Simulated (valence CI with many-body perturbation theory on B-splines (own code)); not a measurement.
## Bh IV: calculated level list

Calculated by valence CI with perturbative core correlation (CI+MBPT): four valence electrons over a frozen Dirac-Fock core [Rn] 5f14, a basis of 9 s, 9 p, 10 d, 8 f, 5 g, 3 h, 1 i functions for each j, with the one-electron correlation potential Σ1 (screened to all orders), the two-electron term Σ2, the three-electron term Σ3, Breit, model QED; selected single and double excitations, second order for the rest, scaled by the run's own slope (own B-spline code, finite nucleus).

No measured spectrum was set against this ion. As an estimate, terms of the open shell hold to 2 to 4 % of their energy, and close levels can change places; different configurations can be misplaced against each other by 1,000 to 8,000 cm⁻¹. Core correlation moves these levels by up to 16000 cm⁻¹, and in measured spectra 5 to 20 % of such shifts remained as error; rates that hang on mixing are uncertain with them. Among the levels kept, up to 290 cm⁻¹ of a level comes from second order outside the variational space, and about a tenth of that is noise between levels of different J, which matters for small intervals.

Levels 46 to 63 of 63, with energies above the lowest level, (6d3/2^4) J=0. "Leading %" is the weight of the configuration and term that name the level; weights of strongly mixed levels are sums over their largest components and can fall short. In the jj column 3d3/2^4 stands for four electrons in 3d with j = 3/2. Lifetimes count E1, E2, E3, M1 and M2 decay at the calculated energies, and are blank where another channel may lead or the interval is too uncertain; long ones can be off by a factor of two.

```
No.  Configuration  Term  J  E (cm⁻¹)  Leading %  Lifetime  Second component               Leading jj
 46         6d3.7s    3D  2     51935         32                 19 % 6d4 3P   6d3/2^2 6d5/2^2 (38 %)
 47            6d4    3H  6     53861         34   16.7 ms    32 % 6d3.7s 3H     6d3/2 6d5/2^3 (66 %)
 48         6d3.7s    3F  4     54823         27   12.9 ms       21 % 6d4 1G  6d3/2 6d5/2^2 7s (40 %)
 49         6d3.7s    3F  3     55118         25   9.17 ms       18 % 6d4 3F  6d3/2 6d5/2^2 7s (42 %)
 50            6d4    3F  2     55270         16              15 % 6d3.7s 1D   6d3/2^2 6d5/2^2 (29 %)
 51         6d3.7s    1H  5     55903         42   14.9 ms    32 % 6d3.7s 3H  6d3/2 6d5/2^2 7s (74 %)
 52         6d3.7s    3F  2     55983         39             19 % 6d2.7s2 1D  6d3/2 6d5/2^2 7s (27 %)
 53         6d3.7s    3D  3     58092         46                 14 % 6d4 3D  6d3/2 6d5/2^2 7s (55 %)
 54         6d3.7s    3F  4     58904         34   9.96 ms       23 % 6d4 1G   6d3/2^2 6d5/2^2 (27 %)
 55            6d4    3P  1     59528         37              35 % 6d3.7s 3P     6d3/2 6d5/2^3 (44 %)
 56         6d3.7s    3F  3     59650         46                 16 % 6d4 3F  6d3/2 6d5/2^2 7s (47 %)
 57         6d3.7s    3P  0     59781         44   7.31 ms   31 % 6d2.7s2 3P  6d3/2 6d5/2^2 7s (41 %)
 58         6d3.7s    1P  1     60943         28             26 % 6d2.7s2 3P  6d3/2 6d5/2^2 7s (33 %)
 59            6d4    3F  2     62231         31                 26 % 6d4 3P   6d3/2^2 6d5/2^2 (44 %)
 60            6d4    1S  0     62707         40   5.53 ms    28 % 6d3.7s 3P     6d3/2 6d5/2^3 (47 %)
 61         6d3.7s    1H  5     62710         42   7.44 ms    40 % 6d3.7s 3G        6d5/2^3 7s (57 %)
 62        6d2.7s2    1D  2     63647         16              16 % 6d3.7s 3D  6d3/2 6d5/2^2 7s (24 %)
 63         6d3.7p   3F°  2     64753         30   4.23 ns   27 % 6d3.7p 5G°     6d3/2^3 7p1/2 (74 %)
```

Where two levels of one J and parity lie close, their mixing, g and order are uncertain.

Run time: the run behind this took 6.6 min of wall time on one thread of Intel Xeon at 2.3 GHz. The host was shared, so the time is rough.
